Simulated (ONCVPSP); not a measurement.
Logarithmic derivatives: Hf (Z = 72), ONCV

- Element: hafnium (Hf)
- Generator: ONCVPSP 4.0.1
- Type: optimised norm-conserving Vanderbilt (ONCV)
- Functional: PBE
- Relativity: fully relativistic
- Frozen core: [Kr] 4d10 4f14
- Valence charge: 12
- Reference configuration: 5s2 5p6 5d2 6s1.75 6p0.25
- Partial waves: 5s+6s: rc 1.90 bohr, ncon 4, nbas 7, qcut 6.3 1/bohr, 2 projectors; 5p+6p: rc 2.35 bohr, ncon 4, nbas 9, qcut 4.6 1/bohr, 3 projectors, debl 2.3 Ha; 5d: rc 2.75 bohr, ncon 4, nbas 9, qcut 6.5 1/bohr, 2 projectors, debl 2.4 Ha
- Local potential: polynomial inside 1.80 bohr (lpopt 4, dvloc0 0 Ha)
- Core correction: Teter function, fcfact 2.5, rcfact 1.55

Open shells are filled in proportion to 2j + 1.

The phase is arctan(r·R′/R) of the radial function R(r), unwrapped; energies in Ha, scanned from -4 to 5 Ha. A pole is an energy at which the radial function vanishes at the test radius. The pseudo phase is shifted by a multiple of π to meet the all-electron one at the reference energy, and phase errors are pseudo minus all-electron; the curves can meet again beyond the range given. Levels narrower than the energy grid can be missing from the lists of poles.

| channel | radius (bohr) | reference energy (Ha) | poles, all-electron | poles, pseudo | unbroken range about the reference energy with phases within 0.05 rad | phase error 1 Ha above the reference energy (rad) |
| --- | --- | --- | --- | --- | --- | --- |
| s | 1.92 | -0.20 | -2.20, 4.77 | -2.20, 4.53 | the whole range | -0.003 |
| p3/2 | 2.39 | -0.05 | -1.08, 3.14 | -1.08, 3.14 | the whole range | +0.000 |
| p1/2 | 2.39 | -0.07 | -1.42, 2.75 | -1.42, 2.75 | the whole range | -0.000 |
| d5/2 | 2.79 | -0.10 | 0.23, 3.08 | 0.23, 3.08 | below 4.8 | -0.000 |
| d3/2 | 2.79 | -0.12 | 0.19, 3.01 | 0.19, 3.01 | the whole range | +0.000 |

Phases in the s channel:

| E (Ha) | all-electron | pseudo |
| --- | --- | --- |
| -3.98 | 1.238 | 1.237 |
| -3.50 | 1.135 | 1.134 |
| -3.02 | 0.734 | 0.734 |
| -2.54 | -1.237 | -1.237 |
| -2.06 | -1.633 | -1.633 |
| -1.58 | -1.761 | -1.761 |
| -1.10 | -1.860 | -1.860 |
| -0.62 | -1.981 | -1.982 |
| -0.14 | -2.184 | -2.184 |
| 0.34 | -2.619 | -2.619 |
| 0.82 | -3.449 | -3.452 |
| 1.30 | -4.065 | -4.069 |
| 1.78 | -4.335 | -4.339 |
| 2.26 | -4.469 | -4.474 |
| 2.74 | -4.550 | -4.555 |
| 3.22 | -4.604 | -4.610 |
| 3.70 | -4.645 | -4.653 |
| 4.18 | -4.678 | -4.688 |
| 4.66 | -4.706 | -4.721 |

Run time: the ONCVPSP run behind this took 12 s of wall time on one thread (processor not recorded).
